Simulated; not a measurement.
Results of a calculation; reference values are marked as such.
Ba IV, 53 electrons, occupied as [Kr] 4d10 5s2 5p5 (the NIST ground configuration). Code: a radial shooting solver on a logarithmic mesh with Libxc functionals. Model: Dirac Kohn-Sham, PBE, spin-unpolarised, spherical densities, point nucleus; open shells fill j = l - 1/2 first.

Normalised radial functions P(r) = r R(r) (large component), r in bohr:

```
   r/bohr * 4p3/2, o 4d5/2, + 5p3/2 (the largest magnitude, 1.36, reaches the edge; | marks zero, & curves that meet)
 0.001792                             &
 0.002372                             &
 0.003138                             &
 0.004152                             &
 0.005494                             &*
 0.007269                             &*
 0.009618                             o&
  0.01273                             o+*
  0.01684                             o+ *
  0.02228                             o +  *
  0.02948                             |o +   *
  0.03869                             | o+     *
  0.05119                             |  o+     *
  0.06774                             |   +o    *
  0.08962                             | +   * o
   0.1186                            &|          o
   0.1569                   *     +   |             o
   0.2076              *        +     |            o
   0.2747                 *       +   |     o
   0.3634                        o    | &
   0.4809            o                |       +          *
   0.6363     o                       |       +                  *
   0.8419      o                      |+                     *
    1.105             o      +        |            *
    1.462             +       o       |    *
    1.935             +            o  |*
     2.56                   +        o*
    3.387                         +   &
    4.481                            +&
    5.929                             &
```

4p3/2: eigenvalue -201.68 eV, 2 radial nodes at r = 0.114, 0.351 bohr, <r> = 0.724 bohr, 90 % of the charge inside 1.05 bohr. 4d5/2: eigenvalue -113.97 eV, 1 radial node at r = 0.326 bohr, <r> = 0.803 bohr, 90 % of the charge inside 1.21 bohr. 5p3/2: eigenvalue -41.365 eV, 3 radial nodes at r = 0.113, 0.338, 0.866 bohr, <r> = 1.86 bohr, 90 % of the charge inside 2.68 bohr.

Cost: the run behind this needed 0.11 s of wall time on one thread (processor not recorded).
